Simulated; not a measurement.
Minus the highest occupied eigenvalue as an estimate of the ionisation energy, Tl to Tl19+. The LB94 potential has the -1/r tail that LDA and GGA lack but no energy functional. Calculated with a radial shooting solver on a logarithmic mesh with Libxc functionals: Dirac Kohn-Sham, LB94 model potential, spin-unpolarised, spherical densities, finite nucleus; open shells fill j = l - 1/2 first; Fermi nuclear charge, rms radius 5.4759 fm.

| species | configuration | HOMO | -e(HOMO) (eV) | <r> (bohr) | IE, NIST (eV) | kind |
|---|---|---|---|---|---|---|
| Tl | [Hg] 6p1 | 6p1/2 | 7.145 | 3.11 | 6.108 | exp. |
| Tl+ | [Hg] | 6s1/2 | 22.563 | 2.31 | 20.428 | exp. |
| Tl2+ | [Xe] 4f14 5d10 6s1 | 6s1/2 | 32.643 | 2.21 | 29.852 | exp. |
| Tl3+ | [Xe] 4f14 5d10 | 5d5/2 | 51.756 | 1.36 | 51.14 | exp. |
| Tl4+ | [Xe] 4f14 5d9 | 5d5/2 | 67.240 | 1.32 | 62.6 | exp. |
| Tl5+ | [Xe] 4f14 5d8 | 5d5/2 | 83.592 | 1.28 | 80 | theory |
| Tl6+ | [Xe] 4f14 5d7 | 5d5/2 | 100.73 | 1.24 | 98 | theory |
| Tl7+ | [Xe] 4f14 5d6 | 5d5/2 | 118.61 | 1.21 | 116 | theory |
| Tl8+ | [Xe] 4f14 5d5 | 5d5/2 | 137.17 | 1.19 | 135 | theory |
| Tl9+ | [Xe] 4f14 5d4 | 5d3/2 | 159.71 | 1.14 | 158 | theory |
| Tl10+ | [Xe] 4f14 5d3 | 5d3/2 | 179.87 | 1.11 | 177 | theory |
| Tl11+ | [Xe] 4f14 5d2 | 5d3/2 | 200.64 | 1.09 | 198 | theory |
| Tl12+ | [Xe] 4f14 5d1 | 5d3/2 | 222.00 | 1.07 | 218 | semi-emp. |
| Tl13+ | [Xe] 4f14 | 5p3/2 | 308.65 | 0.942 | 307 | semi-emp. |
| Tl14+ | [Kr] 4d10 4f14 5s2 5p5 | 5p3/2 | 333.19 | 0.931 | 340 | theory |
| Tl15+ | [Kr] 4d10 4f14 5s2 5p4 | 5p3/2 | 358.19 | 0.919 | 366 | theory |
| Tl16+ | [Kr] 4d10 4f14 5s2 5p3 | 5p3/2 | 383.65 | 0.908 | 392 | theory |
| Tl17+ | [Kr] 4d10 4f14 5s2 5p2 | 5p1/2 | 437.94 | 0.841 | 439 | theory |
| Tl18+ | [Kr] 4d10 4f14 5s2 5p1 | 5p1/2 | 465.86 | 0.831 | 467 | theory |
| Tl19+ | [Kr] 4d10 4f14 5s2 | 5s1/2 | 539.62 | 0.794 | 520 | theory |

Reference values: NIST Atomic Spectra Database (exp. = measured, semi-emp. = semi-empirical, theory = theoretical value adopted there). Spin polarisation and multiplet splitting are left out.

Beside tabulated values, note that spin-unpolarised runs miss the spin-polarisation part of the exchange energy of open shells.

Timing: 20 timed runs behind this took 0.1 to 2.8 s of wall time each (median 0.12 s), on one thread (processor not recorded).
